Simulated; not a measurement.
Reactions of C$_{2}$H$_{6}$OSn (`C[CH2][Sn][OH]`).

Gas-phase electronic energies from the program, PBE0-D4/def2-TZVP geometries. CCSD(T)/CBS is the MP2 limit (def2-TZVPP, def2-QZVPP) plus CCSD(T) − MP2 in def2-TZVPP, frozen cores. This one scheme is used for every species. DFT in def2-TZVPP. def2 core potentials past Kr. For Br, Sn outer-core shells are correlated without core-valence functions, which leaves a few kJ/mol of doubt a bond. Scalar relativity is left out up to krypton. One conformer a species, not always the lowest.

```csv
reaction,CCSD(T)/CBS(def2) (kJ/mol)
`C[CH2][Sn][OH]` + `COC=O` → `C[O][Sn][OH]` + `CCC=O`,?
`C[CH2][Sn][OH]` + silanol → `[OH][Sn][O][SiH3]` + ethane,-137
`C[CH2][Sn][OH]` + H–F → `[OH][Sn][F]` + ethane,?
`C[CH2][Sn][OH]` + H–F → `C[CH2][Sn][F]` + H₂O,-36
`C[CH2][Sn][OH]` + H₂ → `[CH3][Sn][OH]` + CH₄,?
`C[CH2][Sn][OH]` + HCl → `C[CH2][Sn][Cl]` + H₂O,-74
`C[CH2][Sn][OH]` → `C[O][Sn][CH3]`,46
`C[CH2][Sn][OH]` + HBr → `C[CH2][Sn][Br]` + H₂O,-91
`C[CH2][Sn][OH]` + `C=C=CO` → `C=C=COC` + `[CH3][Sn][OH]`,27
`C[CH2][Sn][OH]` + `N=CCCl` → `C/N=C\CCl` + `[CH3][Sn][OH]`,23
```

(1) Fill in the missing values. (Best estimate.)

Largest T1 diagnostic: 0.018, for `[OH][Sn][F]`.

Answers

(1) The program gave: `C[CH2][Sn][OH]` + `COC=O` → `C[O][Sn][OH]` + `CCC=O`: -54.2 kJ/mol; `C[CH2][Sn][OH]` + H–F → `[OH][Sn][F]` + ethane: -144.3 kJ/mol; `C[CH2][Sn][OH]` + H₂ → `[CH3][Sn][OH]` + CH₄: -79.1 kJ/mol.

Wall-clock times of runs on species here (2 to 11 atoms): PBE0-D4/def2-TZVPP single point (23 runs), 0.05 to 8.5 s each on 2 to 4 threads; PBE0-D4/def2-TZVP vibrational analysis (21 runs), 0.15 s to 2 min each on 2 to 4 threads, plus one NVIDIA H100 GPU for 2 of the runs. They ran on various AMD EPYC, Arm Neoverse and Intel Xeon processors (where recorded). Some hosts and some GPUs were shared with other jobs. The program was a development build.
